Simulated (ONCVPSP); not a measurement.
# Plane-wave convergence, ONCV potential for La (Z = 57)

```json
{"Element": "La (Z = 57)", "Generator": "ONCVPSP 4.0.1", "Type": "optimised norm-conserving Vanderbilt (ONCV)", "Functional": "PBE", "Relativity": "scalar-relativistic", "Frozen core": "[Kr]", "Valence charge": "21", "Reference configuration": "4d10 5s2 5p6 5d1 6s2", "Partial waves": "5s+6s: rc 2.65 bohr, ncon 4, nbas 8, qcut 4.2 1/bohr, 2 projectors; 5p: rc 2.45 bohr, ncon 4, nbas 8, qcut 6 1/bohr, 2 projectors, debl 3.9 Ha; 4d+5d: rc 1.15 bohr, ncon 3, nbas 7, qcut 16.5 1/bohr, 2 projectors; f scattering state at 0.41 Ha: rc 2.45 bohr, ncon 4, nbas 8, qcut 5.2 1/bohr, 2 projectors, debl 2.8 Ha", "Local potential": "polynomial inside 0.75 bohr (lpopt 3, dvloc0 0 Ha)", "Core correction": "Teter function, fcfact 3.75, rcfact 1.15"}
```

In the f channel the program set the typed energies aside and used -0.160, 2.640 Ha.

Problem. For each optimised wave give the share of its norm inside rc, the residual kinetic energy above qcut (Ha) and the cutoffs (Ha) for errors of 10, 1, 0.1 and 0.01 mHa per electron.

Solution.

```csv
wave,norm inside rc,residual KE,10 mHa,1 mHa,0.1 mHa,0.01 mHa
5s,0.969,1.3e-05,2.9,6.2,7.5,10.1
6s,0.089,2.3e-05,1.8,5.9,7.8,11.6
5p,0.859,1.2e-07,4.3,10.4,13.0,15.0
p projector 2,0.164,2.1e-05,9.5,13.5,16.3,22.8
4d,0.899,4.4e-09,58.0,71.0,81.7,90.9
5d,0.031,1.7e-10,44.5,60.3,74.2,86.5
f projector 1,0.947,1.3e-02,14.6,41.7,50.2,77.2
f projector 2,0.200,2.3e-01,51.4,59.3,76.5,not reached
```

The occupied waves need 71 Ha and 82 Ha for 1 and 0.1 mHa. Note: ghosts flagged at negative energy: s at -331.1 eV, p at -97.6 eV; GHOST(+) flagged for f at 69.9 eV. A true bound ghost makes a file unfit for plane-wave use.

The ONCVPSP run behind this took 5.5 s on one thread (processor not recorded).
